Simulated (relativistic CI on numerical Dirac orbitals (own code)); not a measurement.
Sensitivity of the levels of Pu LXXXII to α

Calculated at this level of theory: Dirac-Coulomb-Breit CI, separate exchange-only KLI orbitals for each configuration, derivatives by finite differences, unscaled Slater integrals, QED left out (own radial code, finite nucleus).

Configurations in the expansion (outside the closed core [Ne]): 3s2 3p, 3s2 3d, 3s 3p2, 3p3, 3s 3p 3d, 3p 3d2, 3s 3d2, 3p2 3d. Levels of other configurations are missing.

With x = (α/α₀)² − 1 an excitation energy changes as ω = ω₀ + qx; K = 2q/ω₀ is the relative enhancement. Terms are leading LS components, so labels can repeat.

Lowest level 3s2 3p 2P°_1/2.

```tsv
Level	ω₀ (cm⁻¹)	q (cm⁻¹)	K
3s 3p2 4P_1/2	2124355	842700	0.793
3s2 3p 2P°_3/2	9500749	1.358e+07	2.86
3s 3p2 4P_3/2	11261963	1.433e+07	2.54
3s 3p2 2D_5/2	11473074	1.435e+07	2.5
3s2 3d 2D_3/2	11633173	1.414e+07	2.43
3s 3p2 2P_1/2	11813271	1.439e+07	2.44
3s2 3d 2D_3/2	12165211	1.407e+07	2.31
3s 3p 3d 4F°_3/2	13560755	1.455e+07	2.15
3s 3p 3d 4F°_5/2	13787099	1.454e+07	2.11
3p3 2P°_3/2	13802697	1.496e+07	2.17
3s2 3d 2D_5/2	13971060	1.588e+07	2.27
3s 3p 3d 4D°_1/2	14104525	1.464e+07	2.08
3s 3p 3d 4D°_3/2	14258255	1.488e+07	2.09
```

At this charge energies of transitions that change n are usually good to better than 1 %, and those within a shell (Δn = 0) to a few per cent.
